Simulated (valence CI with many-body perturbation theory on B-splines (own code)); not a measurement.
# E1 transitions of Fr LV

Level of theory: configuration interaction combined with many-body perturbation theory (CI+MBPT): five valence electrons over a frozen Dirac-Fock core [Ar] 3d10, a basis of 9 s, 9 p, 8 d, 6 f, 3 g, 1 h functions for each j, with the one-electron correlation potential Σ1, the two-electron term Σ2, the three-electron term Σ3, Breit, model QED; selected CI, second order for the rest (own B-spline code, finite nucleus).

The last digits are not significant, and no measured levels were compared; by estimate large intervals hold to a few tenths of a per cent, small ones and those within an open d or f shell to about a per cent. Among the levels kept, up to 340 cm⁻¹ of a level comes from second order outside the variational space, and about a tenth of that is noise between levels of different J, which matters for small intervals.

Lines 101 to 150 of 199 in falling wavelength, among levels below 660.28 eV, chosen from the strongest by gf and those to the six lowest levels. Wavelengths and rates use the calculated energies. Electric multipoles are in the length gauge, E1 and E2 with the static RPA response of the core. Weak lines are less certain than strong ones. Lines between different terms over intervals too small for the method are left out, as are lines whose strength nearly cancels. The highest levels of a list are the least certain.

Levels are named by their leading jj configuration (3d3/2^4 stands for four electrons in 3d with j = 3/2), which in mixed levels can hold well under half, so a name can repeat and another be missing. Letters in brackets count levels of one name in rising energy.

```tsv
λ vac (Å)	Upper	Lower	A (s⁻¹)	S (a.u.) with core polarisation	S without
59.38	(4s^2 4p1/2 4d3/2^2) J=3/2	(4s^2 4p1/2 4p3/2 4d3/2) J=5/2 [b]	1.80e+10	7.44e-03	7.80e-03
58.32	(4s^2 4p1/2 4p3/2 4d3/2) J=3/2 [b]	(4s^2 4p1/2 4p3/2^2) J=1/2	3.87e+09	1.52e-03	1.59e-03
58.02	(4s^2 4p1/2 4p3/2 4d3/2) J=1/2 [b]	(4s^2 4p1/2 4p3/2^2) J=1/2	1.04e+09	2.01e-04	2.06e-04
57.33	(4s 4p1/2^2 4p3/2 4d3/2) J=3/2 [b]	(4s 4p1/2^2 4p3/2^2) J=5/2	1.45e+10	5.41e-03	5.66e-03
56.63	(4s^2 4p1/2 4p3/2 4d3/2) J=5/2 [b]	(4s^2 4p1/2 4p3/2^2) J=5/2	4.87e+09	2.62e-03	2.76e-03
56.03	(4s^2 4p1/2 4p3/2 4d3/2) J=3/2 [b]	(4s^2 4p1/2 4p3/2^2) J=5/2	3.95e+09	1.37e-03	1.42e-03
55.85	(4s^2 4p1/2^2 4f5/2) J=5/2	(4s^2 4p1/2^2 4d5/2) J=5/2	1.47e+10	7.58e-03	7.90e-03
55.20	(4s 4p1/2^2 4p3/2 4d3/2) J=5/2 [b]	(4s 4p1/2^2 4p3/2^2) J=5/2	7.32e+09	3.64e-03	3.81e-03
54.93	(4s^2 4p1/2 4p3/2 4d3/2) J=5/2 [b]	(4s^2 4p1/2 4p3/2^2) J=3/2	1.44e+08	7.05e-05	7.32e-05
54.39	(4s^2 4p1/2 4d3/2^2) J=1/2	(4s^2 4p1/2 4p3/2 4d3/2) J=3/2 [a]	2.43e+10	3.85e-03	4.03e-03
54.36	(4s^2 4p1/2 4p3/2 4d3/2) J=3/2 [b]	(4s^2 4p1/2 4p3/2^2) J=3/2	1.03e+09	3.27e-04	3.39e-04
54.10	(4s^2 4p1/2 4p3/2 4d3/2) J=1/2 [b]	(4s^2 4p1/2 4p3/2^2) J=3/2	2.73e+10	4.26e-03	4.46e-03
53.13	(4s^2 4p1/2 4d3/2^2) J=3/2	(4s^2 4p1/2 4p3/2 4d3/2) J=1/2 [a]	9.28e+09	2.75e-03	2.87e-03
51.90	(4s^2 4p1/2^2 4f7/2) J=7/2	(4s^2 4p1/2^2 4d5/2) J=5/2	2.80e+11	1.55e-01	1.61e-01
51.68	(4s^2 4p1/2 4p3/2 4d5/2) J=3/2 [a]	(4s^2 4p1/2 4p3/2^2) J=1/2	3.32e+09	9.03e-04	9.44e-04
51.51	(4s^2 4p1/2 4p3/2 4d5/2) J=7/2 [a]	(4s^2 4p1/2 4p3/2^2) J=5/2	1.51e+09	8.13e-04	8.50e-04
51.13	(4s 4p1/2^2 4p3/2 4d5/2) J=3/2 [a]	(4s 4p1/2^2 4p3/2^2) J=3/2	1.66e+11	4.37e-02	4.57e-02
50.72	(4s 4p1/2^2 4p3/2 4d5/2) J=3/2 [a]	(4s 4p1/2^2 4p3/2^2) J=1/2	4.69e+10	1.21e-02	1.26e-02
49.86	(4s^2 4p1/2 4p3/2 4d5/2) J=3/2 [a]	(4s^2 4p1/2 4p3/2^2) J=5/2	3.70e+10	9.06e-03	9.49e-03
49.36	(4s^2 4p1/2 4p3/2 4d5/2) J=5/2 [a]	(4s^2 4p1/2 4p3/2^2) J=5/2	2.28e+11	8.12e-02	8.49e-02
48.54	(4s^2 4p1/2 4p3/2 4d5/2) J=3/2 [a]	(4s^2 4p1/2 4p3/2^2) J=3/2	3.12e+11	7.03e-02	7.36e-02
48.46	(4s^2 4p3/2^3) J=3/2	(4s^2 4p1/2^2 4d3/2) J=3/2	1.87e+07	4.21e-06	4.42e-06
48.42	(4s 4p1/2^2 4p3/2 4d5/2) J=5/2 [a]	(4s 4p1/2^2 4p3/2^2) J=5/2	3.52e+11	1.18e-01	1.24e-01
48.40	(4s 4p1/2^2 4p3/2 4d5/2) J=1/2	(4s 4p1/2^2 4p3/2^2) J=3/2	5.44e+10	6.09e-03	6.38e-03
48.10	(4s^2 4p1/2^2 4d5/2) J=5/2	(4s^2 4p1/2^2 4p3/2) J=3/2	4.92e+11	1.62e-01	1.70e-01
48.06	(4s^2 4p1/2 4p3/2 4d5/2) J=5/2 [a]	(4s^2 4p1/2 4p3/2^2) J=3/2	8.95e+10	2.94e-02	3.08e-02
48.03	(4s 4p1/2^2 4p3/2 4d5/2) J=1/2	(4s 4p1/2^2 4p3/2^2) J=1/2	6.02e+11	6.58e-02	6.89e-02
47.79	(4s 4p1/2^2 4p3/2 4d5/2) J=3/2 [b]	(4s 4p1/2^2 4p3/2^2) J=3/2	7.45e+10	1.60e-02	1.68e-02
47.62	(4s^2 4p1/2 4p3/2 4d5/2) J=3/2 [b]	(4s^2 4p1/2 4p3/2^2) J=1/2	5.48e+11	1.17e-01	1.22e-01
47.42	(4s 4p1/2^2 4p3/2 4d5/2) J=3/2 [b]	(4s 4p1/2^2 4p3/2^2) J=1/2	4.56e+11	9.60e-02	1.00e-01
47.28	(4s^2 4p1/2 4p3/2 4d5/2) J=1/2	(4s^2 4p1/2 4p3/2^2) J=1/2	7.53e+11	7.86e-02	8.24e-02
47.24	(4s 4p1/2^2 4p3/2 4d5/2) J=5/2 [b]	(4s 4p1/2^2 4p3/2^2) J=3/2	9.35e+11	2.92e-01	3.06e-01
47.16	(4s 4p1/2^2 4p3/2 4d5/2) J=7/2 [a]	(4s 4p1/2^2 4p3/2^2) J=5/2	5.61e+11	2.32e-01	2.43e-01
47.03	(4s 4p1/2^2 4p3/2 4d5/2) J=3/2 [a]	(4s 4p1/2^2 4p3/2^2) J=5/2	8.83e+10	1.81e-02	1.90e-02
46.85	(4s^2 4p1/2 4p3/2 4d5/2) J=5/2 [b]	(4s^2 4p1/2 4p3/2^2) J=5/2	2.00e+11	6.08e-02	6.37e-02
46.65	(4s^2 4p1/2 4p3/2 4d5/2) J=7/2 [b]	(4s^2 4p1/2 4p3/2^2) J=5/2	1.01e+12	4.05e-01	4.24e-01
46.08	(4s^2 4p1/2 4p3/2 4d5/2) J=3/2 [b]	(4s^2 4p1/2 4p3/2^2) J=5/2	1.10e+11	2.13e-02	2.23e-02
45.68	(4s^2 4p1/2 4p3/2 4d5/2) J=5/2 [b]	(4s^2 4p1/2 4p3/2^2) J=3/2	1.20e+12	3.39e-01	3.55e-01
45.64	(4s 4p1/2^2 4p3/2 4d5/2) J=7/2 [b]	(4s 4p1/2^2 4p3/2^2) J=5/2	4.24e+11	1.59e-01	1.67e-01
44.95	(4s^2 4p1/2 4p3/2 4d5/2) J=3/2 [b]	(4s^2 4p1/2 4p3/2^2) J=3/2	4.95e+08	8.87e-05	9.28e-05
44.64	(4s^2 4p1/2 4p3/2 4d5/2) J=1/2	(4s^2 4p1/2 4p3/2^2) J=3/2	1.17e+11	1.03e-02	1.08e-02
44.54	(4s^2 4p1/2^2 4f5/2) J=5/2	(4s^2 4p1/2^2 4d3/2) J=3/2	3.84e+11	1.00e-01	1.05e-01
44.19	(4s 4p1/2^2 4p3/2 4d5/2) J=3/2 [b]	(4s 4p1/2^2 4p3/2^2) J=5/2	4.20e+10	7.15e-03	7.50e-03
43.72	(4s 4p1/2^2 4p3/2 4d5/2) J=5/2 [b]	(4s 4p1/2^2 4p3/2^2) J=5/2	5.79e+10	1.43e-02	1.50e-02
42.07	(4s 4p1/2^2 4p3/2 4d3/2) J=5/2 [a]	(4s^2 4p1/2^2 4d5/2) J=5/2	2.81e+08	6.19e-05	6.53e-05
41.95	(4s 4p1/2^2 4p3/2 4d3/2) J=3/2 [a]	(4s^2 4p1/2^2 4d5/2) J=5/2	1.80e+08	2.62e-05	2.74e-05
41.13	(4s 4p1/2^2 4p3/2 4d3/2) J=7/2	(4s^2 4p1/2^2 4d5/2) J=5/2	3.77e+10	1.04e-02	1.09e-02
39.64	(4s 4p1/2^2 4p3/2 4d3/2) J=3/2 [b]	(4s^2 4p1/2^2 4d5/2) J=5/2	6.70e+09	8.23e-04	8.65e-04
38.60	(4s 4p1/2^2 4p3/2 4d3/2) J=5/2 [b]	(4s^2 4p1/2^2 4d5/2) J=5/2	3.79e+09	6.46e-04	6.83e-04
35.88	(4s 4p1/2 4p3/2^3) J=3/2 [a]	(4s^2 4p1/2 4p3/2^2) J=1/2	3.09e+10	2.81e-03	2.96e-03
```

Time and hardware: the run behind this took 3.9 min on one thread of Arm Neoverse V1. The host was shared with other jobs, which can slow a run.
